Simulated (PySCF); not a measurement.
Si2AsPH8NCl

Si2AsPH8NCl is a small molecule, neutral, singlet. The structure, one conformer, was relaxed in the gas phase by PBE0-D3(BJ)/def2-SVP. No frequency run checks that it is a minimum.

SMILES: N[Si](Cl)([AsH2])P[SiH3]

Coordinates in Å:
```
Si1    -0.758   -0.631    0.251
Cl2    -0.220   -0.455    2.278
N3     -1.826   -1.931   -0.073
P4      1.174   -1.081   -0.811
Si5     2.386    0.606    0.099
As6    -1.738    1.456   -0.265
H7     -1.485   -2.886   -0.025
H8     -2.809   -1.865    0.167
H9      0.811   -0.372   -1.997
H10     3.002    0.104    1.358
H11     1.585    1.836    0.377
H12     3.463    0.937   -0.883
H13    -2.367    0.893   -1.537
H14    -2.972    1.120    0.569
```

Shieldings: GIAO PBE0/pcSseg-1. Shifts are against computed references at the same level: H TMS (σ 31.27 ppm), Si TMS (σ 352.0 ppm). Core levels by delta-SCF with SCAN, pcX-2 on the ionised atom and pcseg-1 elsewhere, spin-free X2C (2p3/2 is the spin-free 2p value less a third of a first-order spin-orbit splitting); from the vacuum level, for chosen atoms.

Give the NMR and core-level values of the distinct atoms.


| atoms | bonded to | σ (ppm) | δ (ppm) | core level (eV) |
| --- | --- | --- | --- | --- |
| Si1 | 1 As + 1 Cl + 1 N + 1 P | 315.4 | 36.6 | 2p3/2 107.47 |
| Cl2 | 1 Si | 813.9 | - | 2p3/2 205.34 |
| N3 | 1 Si + 2 H | 205.3 | - | 1s 404.89 |
| P4 | 2 Si + 1 H | 587.1 | - | 2p3/2 135.85 |
| Si5 | 1 P + 3 H | 423.7 | -71.7 | 2p3/2 106.69 |
| As6 | 1 Si + 2 H | 1884.0 | - | - |
| H7 | 1 N | 29.54 | 1.73 | - |
| H8 | 1 N | 29.73 | 1.53 | - |
| H9 | 1 P | 29.96 | 1.30 | - |
| H10 H11 H12 | 1 Si | 27.05 | 4.22 | - |
| H13 | 1 As | 29.18 | 2.08 | - |
| H14 | 1 As | 29.06 | 2.21 | - |

Values are those of this one static structure, with the three H of a rotating XH3 group averaged; atoms that internal rotation interchanges would show their mean in an NMR spectrum.

Which of Si1, Si5 holds its core electrons tightest, and by how much against the loosest?

Si1 (bonded to 1 As + 1 Cl + 1 N + 1 P), by 0.77 eV over Si5 (bonded to 1 P + 3 H).

By CAM-B3LYP/def2-SVPD (TDDFT singlets, Tamm-Dancoff triplets, ionisation by delta-SCF), where does absorption start, and what does vertical ionisation take?

The lowest singlet lies at 6.06 eV (f 0.060), the strongest of the first 6 at 6.70 eV (f 0.118), the lowest triplet at 5.19 eV; vertical ionisation takes 9.03 eV.

Shieldings and excitations lack spin-orbit coupling, which matters at and next to atoms heavier than Zn.

Time and hardware: 3 timed runs behind this (inputs of 14 atoms) needed 31 s to 5.1 min of wall time each, on one thread of Arm Neoverse V2. Of these: PBE0/pcSseg-1 NMR shielding, 31 s; TDDFT CAM-B3LYP/def2-SVPD, 5.1 min. The times give a sense of scale, and aren't a controlled comparison. The hosts were shared with other jobs, which can slow a run.
